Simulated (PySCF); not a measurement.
Members of one family of related compounds. Theory: TDDFT PBE0/def2-SVPD, vertical, gas phase, core orbitals frozen in the response in PySCF 2.14.0, density-fitted response routines. Geometries: PBE0-D3(BJ)/def2-SVP; one conformer of each isolated species. Triplets are in the Tamm–Dancoff approximation. Relativistic effects are left out although some hold elements past zinc.

Question: Rank by computed lowest singlet excitation energy, lowest first.
A. Ge(GeH3)Me3 (`[CH3][Ge]([CH3])([CH3])[GeH3]`)
B. GeMe3(NHMe) (`C[NH][Ge]([CH3])([CH3])[CH3]`)
C. Ge(NCS)Me3 (`[CH3][Ge]([CH3])([CH3])[N]=C=S`)
D. Ge(SiH3)Me3 (`[CH3][Ge]([CH3])([CH3])[SiH3]`)
E. Ge(NH2)Me3 (`[CH3][Ge]([CH3])([CH3])[NH2]`)
F. Ge(SH)Me3 (`[CH3][Ge]([CH3])([CH3])[SH]`)
G. Ge(vinyl)Me3 (`C=[CH][Ge]([CH3])([CH3])[CH3]`)
H. GePhMe3 (`[CH3][Ge]([CH3])([CH3])[C]1=CC=CC=C1`)

Answer: C (5.19 eV), H (5.38 eV), B (5.51 eV), F (5.81 eV), E (6.02 eV), G (6.26 eV), A (6.64 eV), D (6.82 eV).

| SMILES | S1 (eV) | HOMO (eV) | f (S1) | gap (eV) | T1 (eV) | first f ≥ 0.01 (nm) | S1 mainly |
| --- | --- | --- | --- | --- | --- | --- | --- |
| [CH3][Ge]([CH3])([CH3])[N]=C=S | 5.19 | -6.94 | 0.000 | 7.01 | 4.55 | 181 | H-1/H→L+1/L+2 (≥83%) |
| [CH3][Ge]([CH3])([CH3])[c]1ccccc1 | 5.38 | -7.13 | 0.000 | 6.75 | 4.03 | 207 | H→L+1 (50%) |
| C[NH][Ge]([CH3])([CH3])[CH3] | 5.51 | -6.23 | 0.013 | 6.63 | 5.33 | 225 | H→L (92%) |
| [CH3][Ge]([CH3])([CH3])[SH] | 5.81 | -6.93 | 0.022 | 7.07 | 5.43 | 213 | H→L (78%) |
| [CH3][Ge]([CH3])([CH3])[NH2] | 6.02 | -6.93 | 0.060 | 7.22 | 5.72 | 206 | H→L (94%) |
| C=[CH][Ge]([CH3])([CH3])[CH3] | 6.26 | -7.50 | 0.005 | 7.31 | 4.15 | 186 | H-1→L (94%) |
| [CH3][Ge]([CH3])([CH3])[GeH3] | 6.64 | -7.44 | 0.077 | 7.68 | 6.37 | 187 | H→L (99%) |
| [CH3][Ge]([CH3])([CH3])[SiH3] | 6.82 | -7.51 | 0.023 | 7.86 | 6.21 | 182 | H→L (99%) |

H and L stand for HOMO and LUMO. A slash joins orbitals within 0.01 eV of each other, whose weights are summed (≥ marks a lower bound).

- `[CH3][Ge]([CH3])([CH3])[N]=C=S`: Löwdin shares by element: HOMO (one of a set within 0.03 eV) sulfur 57%, nitrogen 19%, carbon 18% or more; LUMO (one of a set within 0.03 eV) carbon 18% or more, germanium 18%, sulfur 13% (atoms not listed hold the other 51%).
- `[CH3][Ge]([CH3])([CH3])[c]1ccccc1`: Löwdin shares by element: HOMO carbon 64% or more (atoms not listed hold the other 36%); LUMO carbon 65% or more (atoms not listed hold the other 35%).
- `C[NH][Ge]([CH3])([CH3])[CH3]`: Löwdin shares by element: HOMO nitrogen 58%, carbon 18% or more, germanium 6% (atoms not listed hold the other 17%); LUMO carbon 24% or more, germanium 22% (atoms not listed hold the other 55%).
- `[CH3][Ge]([CH3])([CH3])[SH]`: Löwdin shares by element: HOMO sulfur 75%, germanium 8%, hydrogen 6% or more, carbon 4% or more; LUMO sulfur 23%, germanium 18%, hydrogen 12% or more, carbon 7% or more (atoms not listed hold the other 41%).
- `[CH3][Ge]([CH3])([CH3])[NH2]`: Löwdin shares by element: HOMO nitrogen 59%, carbon 12% or more, germanium 10%, hydrogen 6% or more; LUMO germanium 28%, hydrogen 15% or more, carbon 9% or more (atoms not listed hold the other 48%).
- `C=[CH][Ge]([CH3])([CH3])[CH3]`: Löwdin shares by element: HOMO carbon 69% or more, germanium 8% (atoms not listed hold the other 23%); LUMO carbon 69% or more, germanium 8%, hydrogen 5% or more (atoms not listed hold the other 18%).
- `[CH3][Ge]([CH3])([CH3])[GeH3]`: Löwdin shares by element: HOMO germanium 59%, carbon 13% or more (atoms not listed hold the other 28%); LUMO germanium 38%, hydrogen 12% or more (atoms not listed hold the other 50%).
- `[CH3][Ge]([CH3])([CH3])[SiH3]`: Löwdin shares by element: HOMO silicon 32%, germanium 26%, carbon 14% or more (atoms not listed hold the other 28%); LUMO silicon 16%, germanium 15%, carbon 15% or more (atoms not listed hold the other 53%).

Time and hardware: 8 timed runs behind this (TDDFT PBE0/def2-SVPD; inputs of 15 to 24 atoms) needed 28 s to 3.4 min of wall time each (median 84 s), on one thread of various AMD EPYC, Arm Neoverse and Intel Xeon processors. The hosts were shared, so the times are rough.
